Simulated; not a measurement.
The nuclear charge of the lawrencium ion Lr+ is varied continuously with 102 electrons held in [Rn] 5f14 7s2. All-electron calculation, scalar-relativistic Kohn-Sham, PBE, spin-unpolarised, spherical densities, finite nucleus; Fermi nuclear charge, rms radius 5.95 fm (estimated from 0.836 A^(1/3) + 0.57 fm). Program: a radial shooting solver on a logarithmic mesh with Libxc functionals. By the Hellmann-Feynman theorem dE/dZ = E(electron-nucleus)/Z, the electronic potential at the nucleus (averaged over a nucleus of fixed radius). The scalar-relativistic energy here is not variational (the density holds large components alone), so the two differ by a part that grows with Z.

| Z | E (hartree) | E(electron-nucleus)/Z (hartree) | HOMO | e(HOMO) (eV) | <r> HOMO (bohr) |
|---|---|---|---|---|---|
| 102 | -36541.1165 | -926.788 | 7s | -4.115 | 3.772 |
| 102.2 | -36729.8564 | -930.156 | 7s | -5.433 | 3.620 |
| 102.4 | -36919.2964 | -933.532 | 7s | -6.830 | 3.489 |
| 102.6 | -37109.4385 | -936.916 | 7s | -8.301 | 3.375 |
| 102.8 | -37300.2847 | -940.310 | 7s | -9.839 | 3.273 |
| 103 | -37491.8372 | -943.714 | 7s | -11.441 | 3.182 |
| 103.2 | -37684.0980 | -947.128 | 7s | -13.104 | 3.099 |
| 103.4 | -37877.0695 | -950.552 | 7s | -14.823 | 3.023 |
| 103.6 | -38070.7539 | -953.987 | 7s | -16.597 | 2.954 |
| 103.8 | -38265.1537 | -957.432 | 7s | -18.425 | 2.889 |
| 104 | -38460.2711 | -960.889 | 7s | -20.304 | 2.829 |

The central difference of E at Z = 103 is -959.533 hartree, to compare with the third column; the second derivative is -17.7 hartree.

Cost: 11 timed runs behind this took 0.19 to 0.21 s of wall time each (median 0.2 s), on one thread (processor not recorded).
